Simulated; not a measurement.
Effect of the nuclear size on the californium ion Cf90+, [He] 2s2 2p4. Calculated with a radial shooting solver on a logarithmic mesh with Libxc functionals: Dirac Kohn-Sham, PBE, spin-unpolarised, spherical densities, finite nucleus; open shells are shared between the two j in proportion to 2j + 1; Fermi nuclear charge, rms radius 5.84 fm. The rms radius is varied about that value; shifts are against it.

| rms radius (fm) | total energy shift (eV) | density at nucleus (e/bohr^3) | 1s1/2 shift (meV) | 2s1/2 shift (meV) | 2p1/2 shift (meV) | 2p3/2 shift (meV) | 3s1/2 (empty) shift (meV) | 3p1/2 (empty) shift (meV) |
|---|---|---|---|---|---|---|---|---|
| 4.8443 | -197 | 1.102e+07 | -79600 | -15100 | -1580 | 293 | -4330 | -567 |
| 5.4987 | -69.6 | 1.014e+07 | -28100 | -5300 | -558 | 103 | -1530 | -200 |
| 5.8435 | 0 | 9.744e+06 | 0.000 | 0.000 | 0.000 | 0.000 | 0.000 | 0.000 |
| 6.3753 | 110 | 9.2e+06 | 44400 | 8390 | 885 | -163 | 2410 | 318 |
| 6.6207 | 162 | 8.973e+06 | 65300 | 12300 | 1300 | -240 | 3550 | 468 |

Slopes of the eigenvalues against <r^2> in GHz/fm^2, as finite differences over the two radii next to the reference (eigenvalue slopes, not the field-shift constants of lines): 1s1/2 1680000, 2s1/2 318000, 2p1/2 33500, 2p3/2 -6190, 3s1/2 (empty) 91500, 3p1/2 (empty) 12000.

Cost: 5 timed runs behind this took 0.05 s of wall time each, on one thread (processor not recorded).
